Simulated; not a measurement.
Reactions of `F[SiH](Cl)C(F)(F)F`.

Program: an electronic-structure code. Geometries: PBE0-D4/def2-TZVP. ΔE: electronic, gas phase. CCSD(T)/CBS adds triple-zeta CCSD(T) − MP2 to the extrapolated MP2 energy (def2 sets, frozen cores). This one scheme is used for every species. DFT in def2-TZVPP. B3LYP here is the variant with VWN-RPA as its local correlation; programs differ in this. def2 core potentials past Kr. For Br, I, Sn outer-core shells are correlated without core-valence functions, which leaves a few kJ/mol of doubt a bond. Scalar relativity is left out up to krypton. One conformer a species, not always the lowest.

| reaction | CCSD(T)/CBS(def2) (kJ/mol) |
| --- | --- |
| `F[SiH](Cl)C(F)(F)F` + H₂O → `OC(F)(F)F` + `F[SiH2]Cl` | -10 |
| `F[SiH](Cl)C(F)(F)F` + `O[SiH](O)O[SiH2]F` → `FC(F)(F)[SiH2]Cl` + `O[SiH](O)O[SiH](F)F` | ? |
| `F[SiH](Cl)C(F)(F)F` + `[SiH3]CCBr` → `F[SiH](Cl)C[SiH3]` + `FC(F)(F)CBr` | ? |
| `F[SiH](Cl)C(F)(F)F` + HI → `F[SiH](Cl)I` + `FC(F)F` | -124 |
| `F[SiH](Cl)C(F)(F)F` → `F[Si]Cl` + `FC(F)F` | 105 |
| `F[SiH](Cl)C(F)(F)F` + `[OH][SnH]([F])[F]` → `[F][SnH]([F])[O]C(F)(F)F` + `F[SiH2]Cl` | -11 |
| `F[SiH](Cl)C(F)(F)F` → `FC(F)(F)Cl` + `F[SiH]` | 344 |
| `F[SiH](Cl)C(F)(F)F` + `BCCBr` → `BC[SiH](F)Cl` + `FC(F)(F)CBr` | ? |
| `F[SiH](Cl)C(F)(F)F` + H₂ → `F[SiH2]Cl` + `FC(F)F` | -60 |
| `F[SiH](Cl)C(F)(F)F` + `NC(=O)S` → `NC(=O)[SiH](F)Cl` + `FC(F)(F)S` | 10 |

Task: Fill in the missing values. (An estimate is asked.)

Result: The calculation gave: `F[SiH](Cl)C(F)(F)F` + `O[SiH](O)O[SiH2]F` → `FC(F)(F)[SiH2]Cl` + `O[SiH](O)O[SiH](F)F`: -29.5 kJ/mol; `F[SiH](Cl)C(F)(F)F` + `[SiH3]CCBr` → `F[SiH](Cl)C[SiH3]` + `FC(F)(F)CBr`: -70.1 kJ/mol; `F[SiH](Cl)C(F)(F)F` + `BCCBr` → `BC[SiH](F)Cl` + `FC(F)(F)CBr`: -74.3 kJ/mol.

Largest T1 diagnostic: 0.015, for `NC(=O)S`.

Wall times of runs on species here (2 to 11 atoms): PBE0-D4/def2-TZVPP single point (24 runs), 0.05 to 4.9 s each on 2 to 4 threads, plus one NVIDIA H100 GPU for 2 of the runs; PBE0-D4/def2-TZVP vibrational analysis (20 runs), 0.15 s to 3.5 min each on 2 to 4 threads, plus one NVIDIA H100 GPU for one of the runs. They ran on various AMD EPYC, Arm Neoverse and Intel Xeon processors (where recorded). Some hosts and some GPUs were shared, and the program was a development build.
